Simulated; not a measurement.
Cf4+, 94 electrons, occupied as [Rn] 5f8.

Method: Dirac Kohn-Sham, PBE, spin-unpolarised, spherical densities, finite nucleus; open shells are shared between the two j in proportion to 2j + 1; Fermi nuclear charge, rms radius 5.84 fm (estimated from 0.836 A^(1/3) + 0.57 fm); computed with a radial shooting solver on a logarithmic mesh with Libxc functionals.

Energy parts (eV):
total: -899947.01
kinetic: 1142313.17
electron-nucleus: -2355930.54
Hartree: 328299.71
exchange-correlation: -14629.35

Orbitals (lengths in bohr, moments of r in powers of bohr; r(90%) holds 90 % of the orbital's charge):
| orbital | occ. | eigenvalue (eV) | r(90%) | <r> | <1/r> | <r^2> |
|---|---|---|---|---|---|---|
| 1s1/2 | 2 | -135153.7 | 0.0231 | 0.01240 | 137.7 | 0.0002182 |
| 2s1/2 | 2 | -25905.88 | 0.0814 | 0.05117 | 35.37 | 0.003177 |
| 2p1/2 | 2 | -25072.58 | 0.0700 | 0.04100 | 35.41 | 0.002152 |
| 2p3/2 | 4 | -19806.90 | 0.0848 | 0.05209 | 24.53 | 0.003309 |
| 3s1/2 | 2 | -6704.523 | 0.198 | 0.1336 | 12.77 | 0.02061 |
| 3p1/2 | 2 | -6315.887 | 0.190 | 0.1250 | 12.70 | 0.01836 |
| 3p3/2 | 4 | -5082.621 | 0.217 | 0.1448 | 9.809 | 0.02440 |
| 3d3/2 | 4 | -4467.404 | 0.193 | 0.1244 | 9.713 | 0.01816 |
| 3d5/2 | 6 | -4226.797 | 0.201 | 0.1301 | 9.171 | 0.01974 |
| 4s1/2 | 2 | -1803.790 | 0.414 | 0.2887 | 5.481 | 0.09428 |
| 4p1/2 | 2 | -1623.537 | 0.414 | 0.2858 | 5.376 | 0.09316 |
| 4p3/2 | 4 | -1291.838 | 0.467 | 0.3239 | 4.387 | 0.1192 |
| 4d3/2 | 4 | -1005.805 | 0.471 | 0.3182 | 4.213 | 0.1166 |
| 4d5/2 | 6 | -946.2622 | 0.486 | 0.3292 | 4.022 | 0.1246 |
| 4f5/2 | 6 | -569.4986 | 0.482 | 0.3131 | 3.779 | 0.1141 |
| 4f7/2 | 8 | -553.1772 | 0.489 | 0.3184 | 3.707 | 0.1179 |
| 5s1/2 | 2 | -446.8136 | 0.831 | 0.5898 | 2.479 | 0.3891 |
| 5p1/2 | 2 | -373.1627 | 0.864 | 0.6084 | 2.369 | 0.4158 |
| 5p3/2 | 4 | -288.6781 | 0.978 | 0.6882 | 1.994 | 0.5316 |
| 5d3/2 | 4 | -180.3286 | 1.09 | 0.7546 | 1.778 | 0.6462 |
| 5d5/2 | 6 | -167.6803 | 1.13 | 0.7817 | 1.703 | 0.6934 |
| 5f5/2 | 3.42857 | -49.6187 | 1.67 | 1.070 | 1.229 | 1.362 |
| 5f7/2 | 4.57143 | -47.7665 | 1.72 | 1.095 | 1.199 | 1.431 |
| 6s1/2 | 2 | -99.3880 | 1.80 | 1.274 | 1.058 | 1.808 |
| 6p1/2 | 2 | -76.6886 | 2.00 | 1.397 | 0.9525 | 2.185 |
| 6p3/2 | 4 | -61.8475 | 2.30 | 1.613 | 0.8011 | 2.907 |

The highest occupied level is 5f7/2 at -47.766 eV. Summed over all electrons, <r^2> = 45.39 bohr^2, which gives a Langevin (diamagnetic) susceptibility term of -36 x 10^-6 cm^3/mol. The density falls to 0.001 e/bohr^3 at r = 3.24 bohr.

The run behind this needed 0.18 s on one thread (processor not recorded).
